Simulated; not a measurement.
Reactions of C4H13NSi (`CN(C)[SiH](C)C`).

Isolated molecules relaxed with PBE0-D4/def2-TZVP; ΔE leaves out vibrations. CBS: MP2 limit from def2 TZ/QZ plus the TZ coupled-cluster correction, frozen cores. This one scheme is used for every species. For Ga, Ge outer-core shells are correlated without core-valence functions, which leaves a few kJ/mol of doubt a bond. Scalar relativity is left out up to krypton. Each species was taken in one conformer, which may not be the lowest.

```tsv
reaction	MP2/CBS(def2) (kcal/mol)	HF/CBS(def2) (kcal/mol)
`CN(C)[SiH](C)C` + `[OH][Ge][SH]` → `C[O][Ge][SH]` + `C[SiH2]N(C)C`	26.9	22.5
`CN(C)[SiH](C)C` + `[GaH2][GeH3]` → `C[SiH](C)[GeH3]` + `C[N](C)[GaH2]`	1.9	7.2
`CN(C)[SiH](C)C` + `B1[NH][AlH][SiH2]1` → `C[N]1B[SiH2][AlH]1` + `C[SiH2]N(C)C`	18.8	16.9
`CN(C)[SiH](C)C` + `BO` → `BO[SiH](C)C` + dimethylamine	-10.2	-16.3
`CN(C)[SiH](C)C` + `[NH2][AlH2]` → `C[SiH](C)[NH][AlH2]` + dimethylamine	-1.9	-4.8
```

Q: Give the CCSD(T)/CBS values in the same order. (Estimate.)

A: the program gave: 25.4, 2.1, 18.2, -10.9, -2.4 kcal/mol.

Largest T1 diagnostic: 0.015, for `C[O][Ge][SH]`.

Wall-clock times of runs on species here: PBE0-D4/def2-TZVP vibrational analysis (10 runs), 13 s to 3 min each. They ran on 2 to 4 threads of various AMD EPYC, Arm Neoverse and Intel Xeon processors (where recorded), plus one NVIDIA H100 GPU for one of the runs. Some shared hosts and GPUs; development build.
